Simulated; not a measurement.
Reaction (ligand exchange at the Si–C bond): `OCC[SiH2]Cl` + `SS` → `SS[SiH2]Cl` + ethanol

Computed with an electronic-structure code on PBE0-D4/def2-TZVP structures; ΔE is electronic, products minus reactants. CCSD(T)/CBS is the MP2 limit (def2-TZVPP, def2-QZVPP) plus CCSD(T) − MP2 in def2-TZVPP, frozen cores. This one scheme is used for every species. Each species was taken in one conformer, which may not be the lowest.

`OCC[SiH2]Cl`:

```xyz
12

O    -1.832    0.341   -1.548
C    -1.127    0.282   -0.325
C     0.346   -0.048   -0.504
Si    1.349   -0.018    1.068
Cl    0.639   -1.449    2.374
H    -1.818   -0.533   -1.946
H    -1.593   -0.437    0.361
H    -1.240    1.272    0.123
H     0.800    0.669   -1.199
H     0.463   -1.042   -0.954
H     1.241    1.293    1.755
H     2.772   -0.330    0.795
```

`SS`:

Z-matrix (Å, degrees):
```
S
S 1 2.046
H 1 1.347 2 98.6
H 2 1.347 1 98.6 3 -90.5
```

`SS[SiH2]Cl`:

```xyz
7

S    -0.400    2.154    0.123
S     0.297    0.664    1.371
Si   -0.169   -0.990    0.115
Cl    0.993   -0.999   -1.577
H     0.717    2.308   -0.613
H     0.141   -2.209    0.898
H    -1.580   -0.926   -0.317
```

`CCO`:

Z-matrix (Å, degrees):
```
C
C 1 1.513
H 1 1.092 2 110.6
H 1 1.093 2 110.8 3 120.4
H 1 1.095 2 111.1 3 -120.1
O 2 1.413 1 112.9 3 56.8
H 2 1.099 1 110.2 3 -178.8
H 2 1.093 1 110.3 3 -60.9
H 6 0.961 2 108.2 1 58.8
```

| species | CCSD(T)/CBS(def2) energy (Eh) |
| --- | --- |
| `OCC[SiH2]Cl` | -904.39659 |
| `SS` | -796.74576 |
| `SS[SiH2]Cl` | -1546.28414 |
| `CCO` | -154.88256 |

Task: Work out ΔE.

Result: ΔE = (-1546.28414) + (-154.88256) − (-904.39659) − (-796.74576) = -0.02435 Eh = -0.66 eV.

Task: What do rigid-rotor, harmonic-oscillator terms from PBE0-D4/def2-TZVP frequencies (298.15 K, 1 bar) make of the CCSD(T)/CBS value? (An estimate is asked.)

Result: Computed: ΔZPE = +0.07 eV, ΔH = -0.59 eV, ΔS = 6 J/(mol·K), ΔG = -0.61 eV.

Largest T1 diagnostic among the species: 0.011.

The D4 term adds −0.04 eV with B3LYP and −0.02 eV with PBE0; it sums over pairs of atoms, weighted by their polarisabilities, and B3LYP, whose exchange is more repulsive, gets the larger term. At CCSD(T), def2-SVP lies +0.04 eV from the extrapolated value and def2-TZVPP +0.03 eV. Leaving LDA and LC-ωPBE aside and taking each functional with its dispersion term where it has one, the values, not all of them listed here, spread over 0.07 eV, from revPBE-D4 to ωB97X-V.

B3LYP here is the variant with VWN-RPA as its local correlation; programs differ in this.

Wall times of runs on species here (4 to 12 atoms): revPBE-D4/def2-TZVPP single point (4 runs), 0.55 to 2.9 s each on 2 to 4 threads; PBE-D4/def2-TZVPP single point (4 runs), 0.65 to 2.9 s each on 2 to 4 threads; PBE0-D4/def2-TZVPP single point (4 runs), 0.65 to 3.6 s each on 2 to 4 threads; MP2/def2-QZVPP single point (3 runs), 12 to 29 s each on 2 to 4 threads; CCSD(T)/def2-QZVPP single point, 21 s on 2 threads; PBE0-D4/def2-TZVP vibrational analysis (4 runs), 11 s to 3.6 min each on 2 to 4 threads. They ran on various Arm Neoverse and Intel Xeon processors (where recorded). Some hosts were shared with other jobs. The program was a development build.
